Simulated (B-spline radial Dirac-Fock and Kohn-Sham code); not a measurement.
# Am⁴⁷⁺: scattering cross sections and density moments

System: Am⁴⁷⁺, [Kr] 4d10 4f2.

The computed values come from a B-spline atomic structure program: relativistic Hartree-Fock (Dirac-Fock) wave functions, averaged over the configuration.

| Item | Value |
| --- | --- |
| Sum of ⟨r⟩ | 8.938 bohr |
| Sum of ⟨r²⟩ | 2.504 bohr² |
| Sum of ⟨1/r⟩ | 754.64 per bohr |
| Langevin diamagnetic susceptibility | -1.98 × 10⁻⁶ cm³/mol |
| Lamb shielding (α²/3)Σ⟨1/r⟩ | 13400 ppm |

Coherent scattering is the Thomson cross section weighted by f₀², without anomalous dispersion; incoherent scattering is Klein-Nishina weighted by S. The Lamb formula is the non-relativistic shielding expression. Electron correlation is left out. A dash stands where the photon energy is too low for the approximation behind that column; near and below the binding energies the other columns are rough too.

```tsv
hν (keV)	coherent (b)	incoherent (b)	incoherent per electron (b)
1	1529	–	–
2	1518	–	–
8.0478	1316	–	–
10	1221	–	–
20	758.4	6.408	0.133
50	259.0	13.46	0.280
200	28.17	16.53	0.344
500	5.381	13.11	0.273
```

Incoherent scattering overtakes coherent scattering between 200 and 500 keV.
